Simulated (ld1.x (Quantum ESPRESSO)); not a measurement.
## Logarithmic derivatives: Cf (Z = 98), ultrasoft

```
Element                 : Cf
Generator               : ld1.x (Quantum ESPRESSO) 7.5
Type                    : ultrasoft
Functional              : PBE
Relativity              : scalar-relativistic
Frozen core             : [Xe] 4f14 5d10
Valence charge          : 20
Reference configuration : 5f10 6s2 6p6 6d0 7s2 7p0
Partial waves           : 6s (bound): rcut 1.65, rcutus 1.80 bohr; 7s (bound): rcut 1.65, rcutus 1.80 bohr; 6p (bound): rcut 2.20, rcutus 2.80 bohr; 7p (bound, empty): rcut 2.20, rcutus 2.80 bohr; 6d (bound, empty): rcut 3.45, rcutus 3.65 bohr; 6d channel at 0.75 Ry: rcut 3.45, rcutus 3.65 bohr; 5f (bound): rcut 0.85, rcutus 1.00 bohr; 5f channel at 2.3 Ry: rcut 0.85, rcutus 1.00 bohr
Local potential         : all-electron potential smoothed inside 2.85 bohr (lloc = -1)
Core correction         : none
Augmentation charge     : built from norm-conserving waves at rcut, not smoothed further
```

The phase is arctan(r·u′/u) with u = r·R(r), unwrapped; energies in Ry, scanned from -6 to 5 Ry. A pole is an energy at which the radial function vanishes at the test radius. The pseudo phase is shifted by a multiple of π to meet the all-electron one at the reference energy, and phase errors are pseudo minus all-electron; the curves can meet again beyond the range given. Levels narrower than the energy grid can be missing from the lists of poles.

```csv
channel,radius (bohr),reference energy (Ry),"poles, all-electron","poles, pseudo",unbroken range about the reference energy with phases within 0.05 rad,phase error 1 Ry above the reference energy (rad)
s,3.94,-0.29,"0.45, 4.38","0.76, 3.33",not even at the reference energy,+0.078
p,3.94,-0.06,"-1.76, 1.49","-1.85, 0.11, 2.91",not even at the reference energy,-2.777
d,3.94,-0.06,"0.30, 3.17","0.19, 0.45",not even at the reference energy,-2.909
f,3.94,-0.30,"-0.28, 2.15","-0.39, 2.08",not even at the reference energy,-0.117
```

A Bessel basis up to 400 Ry misses an occupied level by 0.22 Ry, so cutoffs and ghosts were not judged. Its overlap operator is not positive definite in a basis up to 400 Ry (lowest eigenvalue d -2.58), so the file is unfit for use: the generalised eigenproblem breaks down once the basis is large enough, and its test numbers describe a broken file. The potential misses its own reference levels by up to 1.4 eV, so it is not fit for use.

Phases in the s channel:

| E (Ry) | all-electron | pseudo |
| --- | --- | --- |
| -6.00 | 1.463 | 1.462 |
| -5.74 | 1.460 | 1.460 |
| -5.48 | 1.457 | 1.457 |
| -5.22 | 1.454 | 1.453 |
| -4.96 | 1.450 | 1.450 |
| -4.70 | 1.447 | 1.446 |
| -4.44 | 1.442 | 1.441 |
| -4.18 | 1.434 | 1.441 |
| -3.92 | 1.435 | 1.433 |
| -3.66 | 1.428 | 1.427 |
| -3.40 | 1.422 | 1.421 |
| -3.14 | 1.415 | 1.413 |
| -2.88 | 1.406 | 1.405 |
| -2.62 | 1.396 | 1.394 |
| -2.36 | 1.383 | 1.382 |
| -2.10 | 1.368 | 1.367 |
| -1.84 | 1.348 | 1.347 |
| -1.58 | 1.321 | 1.320 |
| -1.32 | 1.281 | 1.282 |
| -1.06 | 1.216 | 1.221 |
| -0.80 | 1.083 | 1.110 |
| -0.54 | 0.681 | 0.837 |
| -0.28 | -0.663 | -0.088 |
| -0.02 | -1.308 | -1.075 |
| 0.24 | -1.493 | -1.373 |
| 0.50 | -1.584 | -1.497 |
| 0.76 | -1.648 | -1.570 |
| 1.02 | -1.706 | -1.626 |
| 1.28 | -1.774 | -1.679 |
| 1.54 | -1.873 | -1.744 |
| 1.80 | -2.069 | -1.851 |
| 2.06 | -2.643 | -2.131 |
| 2.32 | -3.814 | -3.489 |
| 2.58 | -4.301 | -4.375 |
| 2.84 | -4.471 | -4.569 |
| 3.10 | -4.556 | -4.658 |
| 3.36 | -4.608 | -4.718 |
| 3.62 | -4.644 | -4.774 |
| 3.88 | -4.671 | -4.843 |
| 4.14 | -4.694 | -4.970 |
| 4.40 | -4.714 | -5.405 |
| 4.66 | -4.732 | -7.083 |
| 4.92 | -4.750 | -7.557 |

Cost: the calculation behind this took 1.9 s on one thread (processor not recorded).
